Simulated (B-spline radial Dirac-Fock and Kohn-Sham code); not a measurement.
These are calculated numbers from an atomic code on a B-spline grid; the model is Dirac-Fock energy differences between relaxed states, corrected for Breit and QED terms. No correlation.

Q: Identify the element and charge state from the binding energies below (tabulated ground configuration; the least bound level is included).

```
level  binding energy (eV)
2p3/2              20770.4
3p1/2               8413.9
3p3/2               7448.7
3d3/2               6892.1
   4s               4137.2
4p1/2               3963.9
   4d               3374.5
```

A: Np⁵⁶⁺: Z = 93 with 37 electrons, [Kr] 4d1.
